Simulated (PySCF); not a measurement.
Radial density of Hs¹⁰¹⁺ (hassium, charge +101)

MN15, [He] 2s2 2p3, high-spin 4S determinant. Computed with PySCF 2.14 in an uncontracted even-tempered set (17 s from 110 bohr⁻², ratio 2.2; 14 p from 140 bohr⁻², ratio 2.2; 5 d from 500 bohr⁻², ratio 2.4; 5 f from 740 bohr⁻², ratio 2.4; 4 g from 1100 bohr⁻², ratio 2.4), with the spin-free X2C one-electron Hamiltonian (Gaussian nucleus).

```json
{"r (bohr)": "0.0143", "4πr²ρ (e/bohr)": "94.17", "4πr²(ρα − ρβ)": "30.8442"}
{"r (bohr)": "0.0240", "4πr²ρ (e/bohr)": "103.0", "4πr²(ρα − ρβ)": "59.9681"}
{"r (bohr)": "0.0404", "4πr²ρ (e/bohr)": "106.1", "4πr²(ρα − ρβ)": "59.5148"}
{"r (bohr)": "0.0679", "4πr²ρ (e/bohr)": "32.45", "4πr²(ρα − ρβ)": "18.9198"}
{"r (bohr)": "0.114", "4πr²ρ (e/bohr)": "1.235", "4πr²(ρα − ρβ)": "0.8308"}
{"r (bohr)": "0.192", "4πr²ρ (e/bohr)": "0.001793", "4πr²(ρα − ρβ)": "0.0014"}
```

Densities and radii are taken from the X2C orbitals without a picture-change correction, which distorts them close to the nucleus.

Spin-orbit coupling, which splits the p, d and f shells strongly at this Z, is absent. Spin-orbit coupling is strong in this species (close to jj coupling), so the high-spin LS determinant is a model state, not a physical level.
